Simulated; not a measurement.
A set of 12 reactions (group exchange), with CCSD(T)/CBS values in kJ/mol:

```json
{"reaction": "`[CH3][GeH]([OH])[Cl]` + `CCl` → `[OH][GeH]([Cl])[CH2]Cl` + CH₄", "ΔE": "8.5"}
{"reaction": "`C[Si](C)(O)P` + `B[SiH2]OC` → `B[SiH2]OCC` + `C[SiH](O)P`", "ΔE": "34.9"}
{"reaction": "`C[Se]CN` + `O[SiH2]F` → `C[Se][SiH](O)F` + CH₃NH₂", "ΔE": "-93.2"}
{"reaction": "`C[SiH2]SS` + `O[SiH3]` → `C[SiH2][SiH2]O` + `SS`", "ΔE": "74.2"}
{"reaction": "`C[Se][GeH3]` + `CC#N` → `C[Se]CC#N` + GeH₄", "ΔE": "102.8"}
{"reaction": "`O=[C](O)[GeH3]` + `B[SiH](O)C=O` → `B[SiH]([GeH3])C=O` + `O=C(O)O`", "ΔE": "44.7"}
{"reaction": "`BC(F)C[SiH3]` + `CC(C)=O` → `BCC(C)=O` + `FCC[SiH3]`", "ΔE": "-9.5"}
{"reaction": "`[BH2][Al]([NH2])[NH2]` + `[CH3][AlH][CH3]` → `B[CH2][AlH][CH3]` + `[NH2][AlH][NH2]`", "ΔE": "-79.2"}
{"reaction": "`C=C[Te][SiH3]` + `CCl` → `[SiH3][Te]CCl` + `C=C`", "ΔE": "13.5"}
{"reaction": "`N[SiH2]S[SiH](N)Cl` + `BC` → `BC[SiH](N)Cl` + `N[SiH2]S`", "ΔE": "57.0"}
{"reaction": "`[SH][SnH2][SeH]` + `[F][GaH][F]` → `[F][Ga]([F])[SeH]` + `[SH][SnH3]`", "ΔE": "-8.6"}
{"reaction": "`CO[CH2][ZnH]` + `CO[SiH](C)F` → `C[SiH](F)[ZnH]` + `COCOC`", "ΔE": "118.7"}
```

Calculated with an electronic-structure code (gas phase, PBE0-D4/def2-TZVP geometries, no zero-point term in ΔE). CCSD(T)/CBS adds triple-zeta CCSD(T) − MP2 to the extrapolated MP2 energy (def2 sets, frozen cores). This one scheme is used for every species. DFT in def2-TZVPP. B3LYP here is the variant with VWN-RPA as its local correlation; programs differ in this. def2 core potentials past Kr. For Ga, Ge, Se, Sn, Te outer-core shells are correlated without core-valence functions, which leaves a few kJ/mol of doubt a bond. Scalar relativity is left out up to krypton. One conformer a species, not always the lowest.

**Question.** Give the mean, mean absolute and largest difference (level minus CCSD(T)/CBS, kJ/mol) for: PBE-D4, B3LYP-D4, ωB97X-V, PBE, r2SCAN, PBE0, B3LYP, HF/def2-TZVPP, MP2/def2-TZVPP, CCSD/def2-TZVPP, HF/def2-QZVPP, MP2/def2-QZVPP, MP2/CBS(def2), CCSD/CBS(def2). (An estimate is asked.)

**Answer.** The program gave:
```tsv
level	mean	mean absolute	largest
PBE-D4	-5.0	7.1	-25.6
B3LYP-D4	-1.2	2.7	-7.2
ωB97X-V	-2.3	3.0	-10.1
PBE	-5.5	7.1	-24.1
r2SCAN	-2.8	4.5	-17.8
PBE0	-4.8	6.5	-25.6
B3LYP	-2.0	4.1	-8.4
HF/def2-TZVPP	-0.4	6.2	12.0
MP2/def2-TZVPP	1.3	4.3	10.5
CCSD/def2-TZVPP	-1.3	3.1	-10.9
HF/def2-QZVPP	0.0	6.0	10.9
MP2/def2-QZVPP	2.3	4.0	12.3
MP2/CBS(def2)	2.7	4.4	11.9
CCSD/CBS(def2)	0.1	1.5	2.8
```

The largest T1 diagnostic in the set is 0.016, for `B[SiH](O)C=O` (customary mark 0.02).

CCSD(T)/CBS is a level of theory with its own doubt, and the functionals carry their triple-zeta basis error, so these figures describe this set and don't rank the functionals.

Wall times of runs on species here (4 to 14 atoms): PBE-D4/def2-TZVPP single point (47 runs), 0.3 to 8 s each on 2 to 4 threads, plus one NVIDIA H100 GPU for one of the runs; wB97X-V/def2-TZVPP single point (47 runs), 0.75 to 15 s each on 2 to 4 threads, plus one NVIDIA H100 GPU for one of the runs; CCSD(T)/def2-QZVPP single point (10 runs), 4.8 s to 8.8 min each on 2 to 4 threads, plus one NVIDIA H100 GPU for 3 of the runs; PBE0-D4/def2-TZVP vibrational analysis (37 runs), 1.7 s to 5.4 min each on 2 to 4 threads. They ran on various AMD EPYC, Arm Neoverse and Intel Xeon processors (where recorded). Some hosts and some GPUs were shared, so the times are rough. The program was a development build.
